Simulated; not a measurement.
Bk13+, 84 electrons, occupied as [Hg] 5f2 6p2. Method: scalar-relativistic Kohn-Sham, BLYP, spin-unpolarised, spherical densities, finite nucleus; Fermi nuclear charge, rms radius 5.82 fm (estimated from 0.836 A^(1/3) + 0.57 fm); computed with a radial shooting solver on a logarithmic mesh with Libxc functionals.

Radial electron density D(r) = 4 pi r^2 rho(r):

```
   r/bohr * D(r) (the largest magnitude, 194, reaches the edge; | marks zero)
0.0006021 |   *
0.0006953 |    *
0.0008095 |     *
0.0009349 |       *
 0.001088 |        *
 0.001267 |          *
 0.001463 |            *
 0.001703 |              *
 0.001967 |                 *
  0.00229 |                    *
 0.002645 |                       *
 0.003079 |                          *
 0.003585 |                             *
  0.00414 |                                *
 0.004819 |                                   *
 0.005566 |                                     *
 0.006479 |                                       *
 0.007543 |                                       *
 0.008711 |                                       *
  0.01014 |                                      *
  0.01171 |                                    *
  0.01363 |                                   *
  0.01587 |                                  *
  0.01833 |                                   *
  0.02134 |                                      *
  0.02465 |                                          *
  0.02869 |                                                *
  0.03314 |                                                    *
  0.03858 |                                                      *
  0.04491 |                                                     *
  0.05186 |                                                 *
  0.06038 |                                            *
  0.06973 |                                           *
  0.08118 |                                             *
   0.0945 |                                                  *
   0.1091 |                                                    *
   0.1271 |                                                  *
   0.1467 |                                          *
   0.1708 |                                   *
   0.1973 |                                 *
   0.2297 |                                    *
   0.2674 |                                      *
   0.3088 |                                   *
   0.3595 |                           *
   0.4151 |                   *
   0.4833 |              *
   0.5626 |            *
   0.6498 |           *
   0.7564 |         *
   0.8736 |      *
    1.017 |    *
    1.184 |  *
    1.367 | *
    1.592 |*
    1.838 *
     2.14 *
    2.472 *
    2.877 *
     3.35 *
```

D(r) has 4 maxima, at r = 0.00766, 0.0392, 0.110, 0.267 bohr, and minima at 0.0159, 0.0692, 0.193 bohr, inside which lie 1.83, 10.78, 30.15 electrons.

Cost: the run behind this took 0.13 s on one thread (processor not recorded).
